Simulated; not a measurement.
trans-Ru(SnCl3)2(CO)4 (Sn2RuC4Cl6O4). Total charge 0; singlet. Geometry PBE-D4/def2-SVP, basis def2-TZVP.

Cartesian coordinates in Å:
```
C 1.755 -0.852 -0.147
C -1.751 0.854 0.149
C 0.601 0.966 1.590
C -0.597 -0.969 -1.589
Cl -0.233 -4.120 0.541
Cl 0.108 -2.028 3.701
Cl -3.188 -2.089 1.816
Cl 0.125 4.118 -0.607
Cl 3.192 2.162 -1.725
Cl -0.022 1.958 -3.736
O 2.784 -1.353 -0.231
O -2.779 1.359 0.236
O 0.955 1.535 2.523
O -0.947 -1.542 -2.521
Ru 0.001 0.000 0.000
Sn -0.831 -2.037 1.519
Sn 0.828 2.038 -1.519
```

```
run  HOMO (eV)  LUMO (eV)
  A      -8.26      -3.63
  B      -7.47      -4.67
  C      -7.26      -4.37
  D      -7.56      -4.33
```

In the def2 sets Ru, Sn take a core potential; there is no spin–orbit coupling. Single mean-field runs in def2-TZVP are fitted with def2-universal-jkfit.

Problem. The runs used LDA (SPW92), PBE, PBE0, r2SCAN. Estimate which is which.

Solution. A PBE0 (25 % exact exchange); B LDA (SPW92) (0 % exact exchange); C PBE (0 % exact exchange); D r2SCAN (0 % exact exchange). Exact exchange lowers occupied and raises empty levels; among semilocal functionals meta-GGAs tend to open the gap a little, and such runs are hard to tell apart. The gap grows from 2.80 eV (LDA (SPW92)) to 4.63 eV (PBE0).

Timing: 4 timed runs behind this (inputs of 17 atoms) needed 2.9 to 4.7 s of wall time each, on one NVIDIA H100 GPU, with 2 threads of AMD EPYC 7R13. Of these: PBE-D4/def2-TZVP single point, 4.7 s. The hosts and some GPUs were shared, and the program was a development build.
